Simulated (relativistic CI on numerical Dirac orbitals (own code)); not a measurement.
# Sensitivity of the levels of Lr71+ to α and to the nuclear radius

These numbers are calculated, not measured: Dirac-Coulomb-Breit CI, separate exchange-only KLI orbitals for each configuration, derivatives by finite differences, unscaled Slater integrals, QED left out (own radial code, finite nucleus).

Configurations in the expansion (outside the closed core [Ar] 3d10): 4s2 4p2, 4s2 4p 4d, 4s 4p3, 4s2 4d2, 4p4, 4s2 4p 4f, 4s 4p2 4d, 4s2 4f2. Levels of other configurations are missing.

With x = (α/α₀)² − 1 an excitation energy changes as ω = ω₀ + qx; K = 2q/ω₀ is the relative enhancement. Terms are leading LS components, so labels can repeat. The field-shift factor is F = δν/δ⟨r²⟩ for the transition from the lowest level.

Lowest level 4s2 4p2 3P_0.

| Level | ω₀ (cm⁻¹) | q (cm⁻¹) | K | F (GHz/fm²) |
| --- | --- | --- | --- | --- |
| 4s2 4p2 3P_1 | 4660118 | 7.341e+06 | 3.15 | -7580 |
| 4s2 4p2 1D_2 | 4713116 | 7.329e+06 | 3.11 | -7580 |
| 4s 4p3 3P°_2 | 6179615 | 7.806e+06 | 2.53 | -44900 |
| 4s 4p3 1P°_1 | 6371373 | 7.771e+06 | 2.44 | -42700 |
| 4s2 4p 4d 3F°_2 | 6777766 | 7.5e+06 | 2.21 | -7430 |
| 4s2 4p 4d 3D°_1 | 7050591 | 7.533e+06 | 2.14 | -9860 |
| 4s2 4p 4d 3P°_2 | 7820737 | 8.476e+06 | 2.17 | -7600 |
| 4s2 4p 4d 3F°_3 | 7835936 | 8.484e+06 | 2.17 | -7240 |
| 4s 4p2 4d 3D_1 | 8295369 | 7.989e+06 | 1.93 | -45100 |
| 4s 4p2 4d 3D_2 | 8351332 | 7.998e+06 | 1.92 | -45100 |
| 4s 4p2 4d 3D_3 | 9299027 | 8.96e+06 | 1.93 | -44400 |
| 4s2 4p2 3P_2 | 9407885 | 1.162e+07 | 2.47 | -34000 |
| 4s2 4p2 3P_2 | 9421154 | 1.201e+07 | 2.55 | -26300 |

At this charge energies of transitions that change n are usually good to better than 1 %, and those within a shell (Δn = 0) to a few per cent.
